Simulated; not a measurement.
`[F][GaH][CH2]S` → `[CH2]` (triplet) + `[F][GaH][SH]` at 298.15 K and 1 bar (formal loss of a carbene).

Gas-phase electronic energies from the program, PBE0-D4/def2-TZVP geometries. CCSD(T)/CBS is the MP2 limit (def2-TZVPP, def2-QZVPP) plus CCSD(T) − MP2 in def2-TZVPP, frozen cores. This one scheme is used for every species. Triplets are unrestricted, without spin–orbit coupling. For Ga outer-core shells are correlated without core-valence functions, which leaves a few kJ/mol of doubt a bond. Scalar relativity is left out up to krypton. Each species was taken in one conformer, which may not be the lowest. Close contacts that the SMILES don't draw, and that count in the energies: S···Ga 2.77 Å in `[F][GaH][CH2]S`.

```
          species  CCSD(T)/CBS energy (Eh)  H − E (kJ/mol)  S (J/(mol·K))
 `[F][GaH][CH2]S`              -2462.00217           138.0          342.9
`[CH2]` (triplet)                -39.09499            55.4          195.3
   `[F][GaH][SH]`              -2422.78377            63.4          303.4
```

H − E and S are ideal-gas, rigid-rotor, harmonic terms from PBE0-D4/def2-TZVP, for one conformer and one mirror image of each species, with the whole ground term of open shells counted as degenerate. 1 Eh = 2625.50 kJ/mol, R = 8.31446 J/(mol·K).

Question: By hand: ΔE, ΔH, ΔS and ΔG.

Answer: ΔE = (-39.09499) + (-2422.78377) − (-2462.00217) = 0.12341 Eh = 324.0 kJ/mol. Δ(H − E) = 55.4 + 63.4 − 138.0 = -19.2, so ΔH = 304.8 kJ/mol. ΔS = 195.3 + 303.4 − 342.9 = 155.8 J/(mol·K). ΔG = 304.8 − 298.15 × (155.8)/1000 = 258.3 kJ/mol.

Question: By hand: the equilibrium constant, and the temperature at which ΔG would vanish if ΔH and ΔS stayed fixed.

Answer: log₁₀ K = −ΔG/(RT ln 10) = -45.3. ΔG = 0 at ΔH/ΔS = 1956 K.

The number of gas molecules changes by +1, which sets the sign of ΔS. A doubt of 5 kJ/mol in ΔE shifts log₁₀ K by 0.9 here. Other conformers and mirror images would add mixing entropy, several J/(mol·K) or more a flexible species. A triplet takes part, so the spin changes. These are equilibria of isolated gas molecules and say nothing of rates. Largest T1 diagnostic: 0.014 (customary marks: 0.02 for closed shells, 0.045 for open ones).

Wall-clock times of runs on species here (3 to 8 atoms): PBE0-D4/def2-TZVPP single point (3 runs), 0.5 to 3.1 s each on 2 to 4 threads; CCSD(T)/def2-QZVPP single point (2 runs), 5.5 to 17 s each on 2 threads, plus one NVIDIA H100 GPU for one of the runs; MP2/def2-QZVPP single point, 17 s on 4 threads; PBE0-D4/def2-TZVP relaxation (3 runs), 2.4 to 67 s each on 2 to 4 threads; CCSD(T)/def2-TZVPP single point (3 runs), 1 to 84 s each on 2 to 4 threads; PBE0-D4/def2-TZVP vibrational analysis (3 runs), 1.9 to 93 s each on 2 to 4 threads. They ran on AMD EPYC 7R13 or Arm Neoverse V1 (where recorded). Some hosts and some GPUs were shared, and the program was a development build.
